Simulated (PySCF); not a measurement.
C2H6BClFN, SMILES CN(C)B(F)Cl. Atoms are numbered in the order given.

```xyz
12

B     -0.4630    -0.3201     0.0000
F     -1.7973    -0.3843     0.0000
Cl     0.4160    -1.8711     0.0000
N      0.1874     0.9160     0.0000
C     -0.5668     2.1599     0.0000
C      1.6271     1.0943     0.0000
H     -0.3249     2.7662     0.8916
H     -0.3249     2.7662    -0.8916
H     -1.6438     1.9544     0.0000
H      1.9522     1.6608    -0.8913
H      1.9522     1.6608     0.8913
H      2.1339     0.1227     0.0000
```

The structure is a stationary point at B3LYP-D3(BJ)/def2-SVP. Other conformers were not sampled.

These are PySCF with PBE/def2-TZVP values and carry that method's errors.

Atomic charges (e):

```
atom  Mulliken  meta-Löwdin    IAO
----  --------  -----------  -----
B1        0.23         0.32   0.39
F2       -0.22        -0.28  -0.31
Cl3      -0.19        -0.12  -0.12
N4        0.00        -0.15  -0.23
C5       -0.31        -0.25  -0.32
C6       -0.29        -0.25  -0.32
H7        0.12         0.11   0.14
H8        0.12         0.11   0.14
H9        0.15         0.14   0.17
H10       0.12         0.11   0.14
H11       0.12         0.11   0.14
H12       0.14         0.14   0.17
```

Computed Mayer and Wiberg (Löwdin basis) orders of the bonds:
```csv
bond,Mayer,Wiberg
B1–F2,1.20,2.05
B1–Cl3,1.20,2.04
B1–N4,1.40,1.64
N4–C5,0.93,1.23
N4–C6,0.95,1.24
C5–H7,0.96,0.91
C5–H8,0.96,0.91
C5–H9,0.96,0.90
C6–H10,0.96,0.91
C6–H11,0.96,0.91
C6–H12,0.96,0.90
```
